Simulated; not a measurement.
The numbers below are computed, except where a source is named.
Ba3+, configuration [Kr] 4d10 5s1 5p5 6s1 (not the ground configuration). Level of theory: scalar-relativistic Kohn-Sham, PBE, spin-polarised, spherical densities, point nucleus; open shells are filled with parallel spins first (spin-orbit coupling, left out, can overturn this in heavy ions) (a radial shooting solver on a logarithmic mesh with Libxc functionals).

X-ray form factor f0, the Fourier transform of the density (f0(0) = 53):

| sin(theta)/lambda (1/angstrom) | f0 (electrons) |
|---|---|
| 0.05 | 52.165 |
| 0.1 | 50.001 |
| 0.15 | 47.191 |
| 0.2 | 44.243 |
| 0.25 | 41.383 |
| 0.3 | 38.695 |
| 0.4 | 33.947 |
| 0.5 | 29.984 |
| 0.6 | 26.637 |
| 0.8 | 21.520 |
| 1 | 18.202 |
| 1.25 | 15.436 |
| 1.5 | 13.144 |
| 2 | 9.185 |

The calculation behind this took 0.24 s (wall time) on one thread of Arm Neoverse V2. The host was shared with other jobs, which can slow a run.
